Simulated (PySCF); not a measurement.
Isomers of C6H8NPS.

All values: PBE0/pcSseg-1 (PySCF) at GFN2-xTB geometries, gas phase, one conformer each.

Task: Rank by dipole moment, lowest first.
A. `[CH3:1][P@@H:2](=[S:3])[c:4]1[cH:5][cH:6][cH:7][cH:8][n:9]1` with C1–P2–C4–C5 -128°
B. `[CH3:1][S:2][c:3]1[n:4][c:5]([CH3:6])[cH:7][cH:8][p:9]1` with C1–S2–C3–N4 0°
C. `[CH3:1][S:2][c:3]1[cH:4][cH:5][n:6][c:7]([CH3:8])[p:9]1` with C1–S2–C3–C4 180°
D. `[CH3:1][S:2][c:3]1[cH:4][p:5][cH:6][c:7]([CH3:8])[n:9]1` with C1–S2–C3–C4 180°

Result: C (1.48 D), D (1.75 D), B (2.82 D), A (4.66 D).

Task: Rank by the highest Hirshfeld charge on any atom, highest value first.
A. `[CH3:1][S:2][c:3]1[n:4][cH:5][c:6]([CH3:7])[cH:8][p:9]1` with C1–S2–C3–N4 0°
B. `[CH3:1][S:2][c:3]1[n:4][c:5]([CH3:6])[cH:7][cH:8][p:9]1` with C1–S2–C3–N4 0°
C. `[CH3:1][S:2][c:3]1[cH:4][p:5][cH:6][c:7]([CH3:8])[n:9]1` with C1–S2–C3–C4 180°
D. `[CH3:1][S:2][c:3]1[cH:4][cH:5][n:6][c:7]([CH3:8])[p:9]1` with C1–S2–C3–C4 180°
E. `[CH3:1][P@@H:2](=[S:3])[c:4]1[cH:5][cH:6][cH:7][cH:8][n:9]1` with C1–P2–C4–C5 -128°

Result: E (+0.317 e), C (+0.129 e), B (+0.082 e), A (+0.071 e), D (+0.060 e).

Task: Rank by the lowest Hirshfeld charge on any atom, highest value first.
A. `[CH3:1][S:2][c:3]1[cH:4][p:5][cH:6][c:7]([CH3:8])[n:9]1` with C1–S2–C3–C4 180°
B. `[CH3:1][P@@H:2](=[S:3])[c:4]1[cH:5][cH:6][cH:7][cH:8][n:9]1` with C1–P2–C4–C5 -128°
C. `[CH3:1][S:2][c:3]1[cH:4][cH:5][n:6][c:7]([CH3:8])[p:9]1` with C1–S2–C3–C4 180°

Result: A (-0.141 e), C (-0.160 e), B (-0.329 e).

All values together:

```csv
SMILES,μ (D),HOMO (eV),LUMO (eV),lowest IAO charge (e),highest IAO charge (e),lowest Hirshfeld charge (e),highest Hirshfeld charge (e)
CSc1ccnc(C)p1,1.48,-6.63,-1.69,-0.510 (C),+0.237 (P),-0.160 (N),+0.060 (P)
CSc1ncc(C)cp1,2.73,-6.16,-1.83,-0.498 (C),+0.327 (P),-0.140 (N),+0.071 (P)
C[P@@H](=S)c1ccccn1,4.66,-6.54,-1.57,-0.653 (C),+0.972 (P),-0.329 (S),+0.317 (P)
CSc1cpcc(C)n1,1.75,-6.45,-1.93,-0.497 (C),+0.441 (P),-0.141 (N),+0.129 (P)
CSc1nc(C)ccp1,2.82,-6.18,-1.71,-0.498 (C),+0.306 (P),-0.138 (N),+0.082 (C)
CSc1cnc(C)pc1,1.66,-6.43,-1.87,-0.508 (C),+0.326 (P),-0.147 (N),+0.089 (P)
```

Conformers: `[CH3:1][S:2][c:3]1[cH:4][cH:5][n:6][c:7]([CH3:8])[p:9]1` with C1–S2–C3–C4 180°; `[CH3:1][S:2][c:3]1[n:4][cH:5][c:6]([CH3:7])[cH:8][p:9]1` with C1–S2–C3–N4 0°; `[CH3:1][P@@H:2](=[S:3])[c:4]1[cH:5][cH:6][cH:7][cH:8][n:9]1` with C1–P2–C4–C5 -128°; `[CH3:1][S:2][c:3]1[cH:4][p:5][cH:6][c:7]([CH3:8])[n:9]1` with C1–S2–C3–C4 180°; `[CH3:1][S:2][c:3]1[n:4][c:5]([CH3:6])[cH:7][cH:8][p:9]1` with C1–S2–C3–N4 0°; `[CH3:1][S:2][c:3]1[cH:4][n:5][c:6]([CH3:7])[p:8][cH:9]1` with C1–S2–C3–C4 10°.

Run times: 6 timed runs behind this (PBE0/pcSseg-1 NMR shielding; inputs of 17 atoms) took 32 s to 2.6 min of wall time each (median 88 s), on one thread of Arm Neoverse V1 or Intel Xeon 6975P-C (where recorded). Some hosts were shared with other jobs, which can slow a run.
